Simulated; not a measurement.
At IV, 82 electrons, occupied as [Xe] 4f14 5d10 6s1 6p2 7p1 (not the ground configuration). All-electron calculation, Dirac Kohn-Sham, PBE, spin-unpolarised, spherical densities, point nucleus; open shells are shared between the two j in proportion to 2j + 1. Program: a radial shooting solver on a logarithmic mesh with Libxc functionals.

Radial electron density D(r) = 4 pi r^2 rho(r):

```
   r/bohr * D(r) (the largest magnitude, 160, reaches the edge; | marks zero)
0.0009537 |    *
 0.001119 |     *
 0.001313 |       *
 0.001541 |        *
 0.001809 |           *
 0.002122 |             *
 0.002491 |                *
 0.002923 |                   *
  0.00343 |                       *
 0.004025 |                           *
 0.004724 |                               *
 0.005543 |                                   *
 0.006505 |                                      *
 0.007634 |                                         *
 0.008958 |                                          *
  0.01051 |                                          *
  0.01234 |                                          *
  0.01448 |                                        *
  0.01699 |                                      *
  0.01994 |                                     *
   0.0234 |                                      *
  0.02746 |                                         *
  0.03222 |                                              *
  0.03781 |                                                   *
  0.04437 |                                                      *
  0.05207 |                                                      *
   0.0611 |                                                  *
   0.0717 |                                             *
  0.08415 |                                           *
  0.09954 |                                              *
   0.1168 |                                                  *
   0.1371 |                                                   *
   0.1609 |                                              *
   0.1888 |                                    *
   0.2215 |                              *
     0.26 |                               *
   0.3051 |                                  *
    0.358 |                                  *
   0.4201 |                            *
    0.493 |                   *
   0.5786 |             *
    0.679 |          *
   0.7968 |         *
    0.935 |       *
    1.097 |     *
    1.288 |   *
    1.511 |  *
    1.773 | *
    2.081 |*
    2.442 |*
    2.866 *
    3.363 *
    3.946 *
    4.631 *
    5.435 *
    6.378 *
    7.484 *
    8.783 *
    10.31 *
```

D(r) has 4 maxima, at r = 0.0101, 0.0469, 0.131, 0.333 bohr, and minima at 0.0203, 0.0835, 0.236 bohr, inside which lie 2.05, 10.99, 30.08 electrons.

Cost: the run behind this took 0.28 s of wall time on one thread of Arm Neoverse N1. The host was shared, so the time is rough.
